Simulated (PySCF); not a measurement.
Theoretical values (PySCF 2.14): shieldings: GIAO PBE0/pcSseg-1, coordinates at the GFN2-xTB level. Fast rotation and ring inversion assumed for equivalent nuclei, no relativistic terms, no solvent model, single conformer.

Scale: ¹H (σ = 31.72 ppm), ¹³C (σ = 186.93 ppm) vs TMS (reference shieldings calculated alike). Shifts are as computed. Against solution values, carbons near 30 ppm lie about +3 ppm off and those near 130 ppm about +5 ppm; carbons on Cl a further +6 ppm. Of 1309 compounds with measured shifts, 239 miss one by over three times the rms of a fit or turn the order of signals round; such compounds aren't used in these exercises. Carbons bonded to Cl come out too deshielded.

Problem. Order these molecules by the shift of their most shielded carbon, lowest δ first.
A. N#C/C=C1/C=CC=C1F
B. C[Si@H]1[Si@@H](Cl)[Si@@H](Cl)[Si@@H]1Cl
C. C=CCC1=CC=C[SiH2]1
D. C=C[C@@H](OC)C(=C)[C@H](F)Cl
E. C#C[SiH2][C@@H]1C=C(Cl)C1

Solution. B (-8.1 ppm, methyl carbon bonded to Si), E (28.0 ppm, allylic sp3 CH bonded to Si), C (45.8 ppm, allylic sp3 CH2), D (58.4 ppm, methyl carbon bonded to O), A (110.9 ppm, alkene CH).

Problem. Order these molecules by the shift of their most deshielded carbon, lowest δ first.
A. C=C=C(C)C#C[SiH2]C
B. N#C/C=C1/C=CC=C1F
C. C[Si@H]1[Si@@H](Cl)[Si@@H](Cl)[Si@@H]1Cl
D. C=C[C@@H](OC)C(=C)[C@H](F)Cl

Solution. C (-8.1 ppm, methyl carbon bonded to Si), D (157.5 ppm, fully substituted alkene carbon), B (167.8 ppm, fully substituted alkene carbon), A (231.1 ppm, central carbon of an allene).

Problem. How many ¹³C and ¹H signals does each give (equivalence by symmetry and fast rotation, but not about amide C–N or C=N bonds)? `C#C[SiH2][C@@H]1C=C(Cl)C1`, `C[Si@H]1[Si@@H](Cl)[Si@@H](Cl)[Si@@H]1Cl`, `C=CCC1=CC=C[SiH2]1`, `N#C/C=C1/C=CC=C1F`, `C=C[C@@H](OC)C(=C)[C@H](F)Cl`, `C=C=C(C)C#C[SiH2]C`

Solution. C#C[SiH2][C@@H]1C=C(Cl)C1: 6 C, 7 H; C[Si@H]1[Si@@H](Cl)[Si@@H](Cl)[Si@@H]1Cl: 1 C, 5 H; C=CCC1=CC=C[SiH2]1: 7 C, 8 H; N#C/C=C1/C=CC=C1F: 7 C, 4 H; C=C[C@@H](OC)C(=C)[C@H](F)Cl: 7 C, 8 H; C=C=C(C)C#C[SiH2]C: 7 C, 4 H.

Time and hardware: 6 timed runs behind this (PBE0/pcSseg-1 NMR shielding; inputs of 13 to 20 atoms) took 32 s to 2.3 min of wall time each (median 83 s), on one thread of various Arm Neoverse and Intel Xeon processors. The hosts were shared with other jobs, which can slow a run.
